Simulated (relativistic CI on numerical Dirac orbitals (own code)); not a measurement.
## No⁸⁵⁺: computed level list

Computed by Dirac-Coulomb-Breit CI, orbitals from a KLI potential per configuration, QED by a radiative potential, unscaled Slater integrals (own radial code, finite nucleus).

Configuration list (outside the closed core [Ne]): 3s2 3p5, 3s2 3p4 3d, 3s 3p6, 3s 3p5 3d, 3s 3p4 3d2, 3p6 3d, 3s2 3p3 3d 4p, 3s2 3p4 4s, 3s2 3p4 4p, 3s 3p4 3d 4s, 3p6 4s, 3s2 3p4 4d, 3s2 3p4 4f, 3p6 4p, 3s 3p5 4s, 3s 3p5 4p, 3p5 3d 4p, 3s 3p5 4d, 3s 3p5 4f, 3s2 3p4 5s, 3s2 3p3 4s 4p, 3s2 3p4 5p, 3s2 3p4 5d, 3s2 3p4 5f, 3s2 3p4 5g, 3s 3p4 4s2, 3s 3p5 5s, 3s2 3p4 6s, 3s2 3p3 3d2, 3s2 3p2 3d3, 3s 3p3 3d3, 3s2 3p2 3d2 4s, 3s2 3p2 3d2 4p, 3s2 3p2 3d2 4d, 3p5 3d2, 3p4 3d3, 3p4 3d2 4s, 3p4 3d2 4p, 3p4 3d2 4d, 3s2 3p3 3d 4s, 3s 3p3 3d2 4s, 3s2 3p2 3d 4s2, 3s2 3p2 3d 4s 4p, 3s2 3p2 3d 4s 4d, 3p5 3d 4s, 3p4 3d 4s2, 3p4 3d 4s 4p, 3p4 3d 4s 4d, 3s2 3p3 4s2, 3s 3p3 3d 4s2, 3s2 3p2 4s2 4p, 3s2 3p2 4s2 4d, 3s2 3p3 4p2, 3s2 3p2 3d 4p2, 3s 3p3 3d 4p2, 3s2 3p2 4s 4p2, 3s2 3p2 4p3, 3s2 3p2 4p2 4d. Double excitations out of closed p, d and f shells are left out; levels of such configurations are missing from the list, as are those of other unlisted configurations, and high levels can miss mixing partners. These lack a partner that the ground configuration has and come out too high: 3s2 3p4 4f, 3s 3p5 4p, 3s 3p5 4d, 3s 3p5 4f, 3s2 3p4 5s.

The lowest level is 3s2 3p5 2P°_3/2, with 100 % of that term; Hund's rules for 3s2 3p5 give 2P° with J = 3/2, in agreement.

```csv
No.,Configuration,Term,J,E (10³ cm⁻¹),%,Next component (%),Lifetime (s),jj configuration (%)
1,3s2 3p5,2P°,3/2,0.0,100,,,3p3/2^3 (100)
2,3s2 3p4 3d,2D,3/2,2897.5,34,34 4D,1.50e-10,3p3/2^2 3d3/2 (100)
3,3s2 3p4 3d,4D,5/2,2982.8,32,28 2F,5.25e-11,3p3/2^2 3d3/2 (99)
4,3s2 3p4 3d,4P,1/2,2993.2,53,24 2P,1.79e-11,3p3/2^2 3d3/2 (100)
5,3s2 3p4 3d,2F,7/2,2995.2,38,30 2G,3.26e-02,3p3/2^2 3d3/2 (100)
6,3s2 3p4 3d,2D,3/2,3253.8,65,19 4F,9.97e-11,3p3/2^2 3d3/2 (100)
7,3s2 3p4 3d,2F,7/2,5713.7,49,41 4D,4.50e-09,3p3/2^2 3d5/2 (100)
8,3s2 3p4 3d,4F,9/2,5728.9,67,33 2G,4.60e-09,3p3/2^2 3d5/2 (100)
9,3s2 3p4 3d,2P,1/2,5855.2,64,21 2S,1.32e-12,3p3/2^2 3d5/2 (100)
10,3s2 3p3 3d2,4F°,3/2,5978.4,27,25 2D°,2.49e-11,3p3/2 3d3/2^2 (100)
11,3s2 3p3 3d2,2F°,5/2,6060.7,24,22 4F°,1.69e-11,3p3/2 3d3/2^2 (99)
12,3s2 3p3 3d2,2G°,7/2,6064.6,27,21 2F°,3.57e-11,3p3/2 3d3/2^2 (100)
13,3s2 3p3 3d2,4D°,1/2,6069.5,48,28 2P°,1.03e-11,3p3/2 3d3/2^2 (100)
14,3s2 3p4 3d,2D,5/2,6095.9,56,21 4P,4.49e-10,3p3/2^2 3d5/2 (100)
15,3s2 3p4 3d,2P,3/2,6179.5,45,33 2D,3.56e-13,3p3/2^2 3d5/2 (99)
16,3s2 3p4 3d,2D,5/2,6227.4,64,19 4D,2.53e-13,3p3/2^2 3d5/2 (99)
17,3s2 3p3 3d2,2P°,3/2,6393.8,24,20 2D°,1.79e-11,3p3/2 3d3/2^2 (99)
18,3s2 3p3 3d2,4G°,9/2,8747.6,33,17 2G°,4.01e-11,3p3/2 3d3/2 3d5/2 (100)
19,3s2 3p3 3d2,4F°,7/2,8813.2,22,22 2F°,4.21e-12,3p3/2 3d3/2 3d5/2 (100)
20,3s2 3p3 3d2,4D°,3/2,8959.1,34,19 2D°,7.63e-13,3p3/2 3d3/2 3d5/2 (100)
21,3s2 3p3 3d2,2F°,5/2,8961.1,24,17 4D°,8.30e-13,3p3/2 3d3/2 3d5/2 (100)
22,3s2 3p3 3d2,2H°,11/2,8961.9,43,31 4G°,8.10e-11,3p3/2 3d3/2 3d5/2 (99)
23,3s2 3p3 3d2,4P°,1/2,8965.2,40,22 2S°,8.21e-13,3p3/2 3d3/2 3d5/2 (100)
24,3s2 3p3 3d2,4D°,5/2,8971.3,27,18 4P°,2.51e-12,3p3/2 3d3/2 3d5/2 (100)
25,3s2 3p3 3d2,2F°,7/2,9031.5,31,28 2G°,9.17e-13,3p3/2 3d3/2 3d5/2 (100)
26,3s2 3p3 3d2,2G°,7/2,9178.8,24,21 2F°,3.16e-13,3p3/2 3d3/2 3d5/2 (99)
27,3s2 3p3 3d2,2D°,5/2,9181.6,26,20 4F°,3.33e-13,3p3/2 3d3/2 3d5/2 (99)
28,3s2 3p3 3d2,2P°,3/2,9232.2,23,18 4P°,3.11e-13,3p3/2 3d3/2 3d5/2 (99)
29,3s2 3p3 3d2,2G°,9/2,9243.4,39,25 2H°,2.89e-13,3p3/2 3d3/2 3d5/2 (100)
30,3s2 3p2 3d3,4F,3/2,9265.5,33,25 2D,7.63e-12,3p1/2^2 3d3/2^3 (100)
31,3s2 3p3 3d2,2D°,3/2,9344.1,26,25 4F°,4.17e-13,3p3/2 3d3/2 3d5/2 (99)
32,3s2 3p3 3d2,2F°,5/2,9412.4,47,22 2D°,4.16e-13,3p3/2 3d3/2 3d5/2 (100)
33,3s2 3p3 3d2,2P°,1/2,9451.6,49,35 4D°,4.20e-13,3p3/2 3d3/2 3d5/2 (99)
34,3s2 3p3 3d2,4G°,11/2,11702.6,44,24 2H°,8.89e-13,3p3/2 3d5/2^2 (99)
35,3s2 3p3 3d2,2D°,5/2,11828.5,31,22 2F°,5.97e-13,3p3/2 3d5/2^2 (99)
36,3s2 3p3 3d2,2F°,7/2,11860.8,32,30 4D°,6.98e-13,3p3/2 3d5/2^2 (100)
37,3s2 3p3 3d2,4F°,9/2,11900.1,42,27 2G°,2.95e-13,3p3/2 3d5/2^2 (100)
38,3s2 3p3 3d2,2P°,1/2,12068.7,48,20 4D°,2.47e-13,3p3/2 3d5/2^2 (99)
39,3s2 3p2 3d3,4F,5/2,12105.9,33,18 6G,5.04e-13,3p1/2^2 3d3/2^2 3d5/2 (100)
40,3s2 3p2 3d3,4P,3/2,12181.8,19,18 4F,4.79e-13,3p1/2^2 3d3/2^2 3d5/2 (100)
41,3s2 3p2 3d3,2H,9/2,12213.7,28,23 2G,4.61e-13,3p1/2^2 3d3/2^2 3d5/2 (100)
42,3s2 3p2 3d3,2G,7/2,12234.3,26,18 2F,4.60e-13,3p1/2^2 3d3/2^2 3d5/2 (100)
43,3s2 3p3 3d2,2F°,7/2,12249.0,35,24 4D°,1.77e-13,3p3/2 3d5/2^2 (99)
44,3s2 3p2 3d3,4P,1/2,12251.7,31,23 2P,4.65e-13,3p1/2^2 3d3/2^2 3d5/2 (100)
45,3s2 3p3 3d2,2D°,5/2,12289.2,32,22 2F°,2.66e-13,3p3/2 3d5/2^2 (100)
46,3s2 3p3 3d2,2P°,3/2,12296.3,33,22 2D°,4.30e-13,3p3/2 3d5/2^2 (100)
47,3s2 3p3 3d2,2P°,3/2,12447.1,33,27 2D°,1.55e-13,3p3/2 3d5/2^2 (99)
48,3s2 3p2 3d3,2D,5/2,12587.8,25,20 2F,4.39e-13,3p1/2^2 3d3/2^2 3d5/2 (100)
49,3s2 3p5,2P°,1/2,14108.2,99,,1.02e-11,3p1/2 3p3/2^4 (99)
50,3s2 3p2 3d3,4F,7/2,15052.3,25,12 4G,2.60e-13,3p1/2^2 3d3/2 3d5/2^2 (100)
51,3s2 3p2 3d3,4F,9/2,15111.1,22,18 2H,2.57e-13,3p1/2^2 3d3/2 3d5/2^2 (100)
52,3s2 3p2 3d3,4F,3/2,15199.5,22,19 2D,2.37e-13,3p1/2^2 3d3/2 3d5/2^2 (100)
53,3s2 3p2 3d3,2H,11/2,15220.8,38,19 4G,2.51e-13,3p1/2^2 3d3/2 3d5/2^2 (100)
54,3s2 3p2 3d3,4P,5/2,15234.3,22,19 2D,2.53e-13,3p1/2^2 3d3/2 3d5/2^2 (99)
55,3s2 3p2 3d3,2P,1/2,15234.8,27,26 4P,2.37e-13,3p1/2^2 3d3/2 3d5/2^2 (100)
56,3s2 3p2 3d3,2F,7/2,15356.3,31,22 2G,2.31e-13,3p1/2^2 3d3/2 3d5/2^2 (100)
57,3s2 3p2 3d3,2F,5/2,15381.9,27,20 2D,2.26e-13,3p1/2^2 3d3/2 3d5/2^2 (100)
58,3s2 3p2 3d3,2D,3/2,15665.3,39,29 4F,2.08e-13,3p1/2^2 3d3/2 3d5/2^2 (99)
59,3s 3p6,2S,1/2,16701.5,52,18 3s2 3p4 3d 4D,6.77e-14,3s (52)
60,3s2 3p4 3d,4D,1/2,16890.8,62,17 3s 3p6 2S,1.76e-13,3p1/2 3p3/2^3 3d3/2 (81)
61,3s2 3p4 3d,4F,3/2,16982.7,37,29 4D,9.97e-12,3p1/2 3p3/2^3 3d3/2 (99)
62,3s2 3p4 3d,4F,5/2,17056.0,51,36 2F,6.32e-13,3p1/2 3p3/2^3 3d3/2 (100)
63,3s2 3p4 3d,2G,7/2,17058.2,60,25 2F,2.39e-11,3p1/2 3p3/2^3 3d3/2 (100)
64,3s2 3p4 3d,2D,5/2,17471.9,41,33 2F,1.91e-14,3p1/2 3p3/2^3 3d3/2 (99)
65,3s2 3p4 3d,2P,3/2,17523.8,34,34 2D,1.86e-14,3p1/2 3p3/2^3 3d3/2 (99)
66,3s2 3p4 3d,2P,1/2,17697.7,31,28 3s 3p6 2S,7.36e-15,3p1/2 3p3/2^3 3d3/2 (71)
67,3s2 3p2 3d3,4F,9/2,18074.4,26,22 2G,1.75e-13,3p1/2^2 3d5/2^3 (99)
68,3s2 3p2 3d3,2D,3/2,18270.7,23,21 2P,1.58e-13,3p1/2^2 3d5/2^3 (99)
69,3s2 3p2 3d3,2D,5/2,18399.0,24,18 2F,1.58e-13,3p1/2^2 3d5/2^3 (99)
70,3s 3p5 3d,4P°,1/2,19427.1,74,10 3s2 3p3 3d2 4P°,7.72e-14,3s 3p3/2^3 3d3/2 (84)
```

Energies count from the lowest computed level; ° marks odd parity; lifetimes are radiative, by E1, M1, E2, M2, E3 decay to levels of this space only. Filled j subshells are mostly left out of the jj labels.

The mean weight of the leading LS term, summed over parents, in these 70 levels is 39 %, and that of the leading jj configuration (from the same eigenvectors) 98 %, so jj coupling describes them better and the LS labels are nominal.

At this charge energies of transitions that change n are usually good to better than 1 %, and those within a shell (Δn = 0) to a few per cent.

LS names give the leading component of a level, which can be under half, so a name can repeat, a term be missing and a line seem to break the LS rules.

The calculation behind this needed 12 s of wall time on one thread of Arm Neoverse V2. The host was shared with other jobs.
